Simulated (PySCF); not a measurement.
Field gradients at the hydrogen positions

C₂H₉NSi₂.
Cartesian coordinates in Å at the GFN2-xTB level; atoms count from 1:
```
atom  x, y, z in Å
C1    -2.049   -0.696   -0.101
C2    -0.757   -0.933    0.073
N3     0.278   -0.013    0.025
Si4   -0.082    1.666   -0.310
Si5    1.871   -0.666    0.325
H6    -2.763   -1.498   -0.037
H7    -2.438    0.285   -0.307
H8    -0.431   -1.946    0.280
H9    -0.958    2.190    0.741
H10    1.202    2.359   -0.302
H11   -0.718    1.768   -1.625
H12    2.171   -1.660   -0.710
H13    1.864   -1.306    1.645
H14    2.807    0.449    0.279
```

Level: PBE0/pcSseg-1 (PySCF, non-relativistic); Q(2H) = 0.00286 b; rigid geometry, the same for H and D, with no vibrational averaging.

Question: Rank these positions by the coupling χzz of a deuteron there, largest first.
A. H8 (vinylic hydrogen)
B. H11 (Si–H hydrogen)
C. H7 (vinylic hydrogen)

Answer: C (231 kHz), A (211 kHz), B (107 kHz).

Give the electric field gradient Vzz (the principal value of largest size), its asymmetry and the 2H coupling at each hydrogen.

```
atom  bonded to  bond length (Å)  Vzz (au)     η  χzz (kHz)
  H6         C1            1.075    0.3442  0.09        231
  H7         C1            1.075    0.3437  0.12        231
  H8         C2            1.084    0.3140  0.13        211
  H9        Si4            1.465    0.1595  0.02        107
 H10        Si4            1.459    0.1634  0.05        110
 H11        Si4            1.465    0.1599  0.02        107
 H12        Si5            1.466    0.1582  0.03        106
 H13        Si5            1.466    0.1580  0.03        106
 H14        Si5            1.456    0.1649  0.05        111
```

Average by the element that carries the hydrogen.

on C: 224 kHz over 3 positions, mean bond length 1.078 Å; on Si: 108 kHz over 6 positions, mean bond length 1.463 Å.

Geometry: GFN2-xTB; no solvent, vibrations or thermal averaging. GFN2-xTB bond lengths can be off by several hundredths of an ångström, more for odd bonds, and the gradients follow them. A larger basis could move these couplings by a tenth or more.

The run behind these numbers computed NMR shieldings as well. The run took 16 s on one thread, Arm Neoverse V1 (aarch64), shared host with 32 logical CPUs at a one-minute load of 12, and the process peaked at 0.70 GiB of memory.
